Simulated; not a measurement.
Relaxation of a periodic cell of 14 atoms, HW$_{4}$Se$_{8}$F (surface 2H-WSe2 monolayer, adsorbate HF), to a largest force component of 0.03 eV/Å in at most 60 steps.

Computed with an electronic-structure code, DFT PBE-D3(BJ), scalar-relativistic, plane waves, PAW. Settings: cutoff 420 eV, k mesh 3x3x1, gaussian smearing 0.02 eV, no spin polarisation.

```xyz
14
Lattice="6.6400 0.0000 0.0000 -3.3200 5.7504 0.0000 0.0000 0.0000 14.1500" Properties=species:S:1:pos:R:3
W 0.000 0.000 2.575
Se 1.660 0.958 4.150
Se 1.660 0.958 1.000
W -1.660 2.875 2.575
Se 0.000 3.834 4.150
Se 0.000 3.834 1.000
W 3.320 0.000 2.575
Se 4.980 0.958 4.150
Se 4.980 0.958 1.000
W 1.660 2.875 2.575
Se 3.320 3.834 4.150
Se 3.320 3.834 1.000
F 3.329 1.899 5.850
H 3.366 2.748 6.250
```

Question: Where does it end, and by what steps?

Answer: It converged. The force dipped under the threshold on the way, but the program's further checks kept it going. Limits of this set-up: slab without dipole correction, a typed lattice constant that wasn't relaxed here. After 12 steps the energy has fallen by 1.519 eV; F13 moved furthest, 1.34 Å.

```tsv
step	energy less start (eV)	largest force component (eV/Å)	accepted
0	0.0000	1.962	yes
1	-0.9686	1.532	yes
2	-1.2238	0.921	yes
3	-1.3760	0.464	yes
4	-1.4578	0.251	yes
5	-1.4984	0.227	yes
6	-1.5152	0.137	yes
7	-1.5187	0.017	yes
8	-1.5187	0.017	yes
9	-1.5192	0.022	yes
10	-1.5193	0.083	yes
11	-1.5195	0.003	yes
12	-1.5195	0.003	yes
```

```xyz
14
Lattice="6.6400 0.0000 0.0000 -3.3200 5.7504 0.0000 0.0000 0.0000 14.1500" Properties=species:S:1:pos:R:3
W 0.004 -0.052 2.463
Se 1.665 0.897 4.139
Se 1.665 0.897 0.788
W -1.650 2.809 2.463
Se 0.004 3.773 4.138
Se 0.004 3.773 0.789
W 3.324 -0.061 2.464
Se 4.983 0.897 4.139
Se 4.983 0.897 0.788
W 1.658 2.809 2.463
Se 3.324 3.775 4.118
Se 3.324 3.773 0.797
F 3.322 2.394 7.094
H 3.325 2.983 6.358
```

Whether the end is a true minimum wasn't checked by a vibrational analysis.

Time of the run: 83 s on 4 threads of Arm Neoverse V2, on a shared host, peak memory 1.5 GiB.
